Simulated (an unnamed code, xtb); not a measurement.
Molecule: sum formula TaOCl2 (charge +1, singlet). SMILES: [O]=[Ta+]([Cl])[Cl]

Atoms: Ta1, O2, Cl3, Cl4. Bonds: Ta1-O2, Ta1-Cl3, Ta1-Cl4.

Optimised bond lengths (Å) and angles (degrees) at several levels: GFN-FF with xtb; GFN1-xTB with xtb; GFN2-xTB with xtb; B3LYP-D3(BJ)/def2-TZVP with the unnamed code.

```tsv
coordinate	GFN-FF	GFN1-xTB	GFN2-xTB	B3LYP-D3(BJ)/def2-TZVP
Ta1-O2	1.776	1.695	1.720	…
Ta1-Cl3	2.323	2.217	2.235	…
O2-Ta1-Cl3	116.1	109.5	102.7	…
Cl3-Ta1-Cl4	122.2	105.5	100.2	…
```

### Question
Fill in the missing entries.

### Answer

- Ta1-O2, B3LYP-D3(BJ)/def2-TZVP: 1.689
- Ta1-Cl3, B3LYP-D3(BJ)/def2-TZVP: 2.234
- O2-Ta1-Cl3, B3LYP-D3(BJ)/def2-TZVP: 105.3
- Cl3-Ta1-Cl4, B3LYP-D3(BJ)/def2-TZVP: 107.7
